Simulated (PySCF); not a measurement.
Compound: [NiMe(CO)3]-, C₄H₃NiO₃ (charge -1 and singlet state).
Bonds: Ni1–C2, Ni1–C6, Ni1–C8, Ni1–C10, C6–O7, C8–O9, C10–O11. Hydrogens: H3, H4, H5 on C2.

Theory: PBE0-D3(BJ)/def2-SVP geometry optimisation, gas phase (PySCF).

Question: How far are the bound atoms from Ni1?

Answer: 4 atoms: C10 1.762 Å, C8 1.762 Å, C6 1.763 Å, C2 2.032 Å. The nearest atom not counted as bound is H5, at 2.64 Å (others tie with it).

Question: List the angles at Ni1.

Answer: 
```json
{"angle": "C6–Ni1–C10", "degrees": "116.3", "distance of the outer atoms (Å)": "2.99"}
{"angle": "C6–Ni1–C8", "degrees": "116.0", "distance of the outer atoms (Å)": "2.99"}
{"angle": "C8–Ni1–C10", "degrees": "115.3", "distance of the outer atoms (Å)": "2.98"}
{"angle": "C2–Ni1–C8", "degrees": "102.0", "distance of the outer atoms (Å)": "2.95"}
{"angle": "C2–Ni1–C10", "degrees": "102.0", "distance of the outer atoms (Å)": "2.95"}
{"angle": "C2–Ni1–C6", "degrees": "101.7", "distance of the outer atoms (Å)": "2.95"}
```

Question: What is the shape at Ni1?

Answer: Distorted tetrahedral: angles from 101.7° to 116.3°; τ4 = (360° − α − β)/141° = 0.91 with α and β the two widest (0 for a square, 1 for a tetrahedron). The Ni–C distances aren't all alike: 1.762 to 2.032 Å.

Question: What are the other bond lengths?

Answer: C2–H3, C2–H4, C2–H5 1.105 Å; C6–O7, C8–O9, C10–O11 1.159 Å.

Question: Give some angles away from the centre.

Answer: Ni1–C6–O7 174.1°, Ni1–C8–O9 174.7°.

Charge -1, singlet. Whether it is a minimum is left open (no frequencies).

Time: 91 s wall; peak memory 0.54 GiB. Hardware: an Arm Neoverse V2 with one thread, shared host with 32 logical CPUs at a one-minute load of 13. These figures are those of the optimisation.
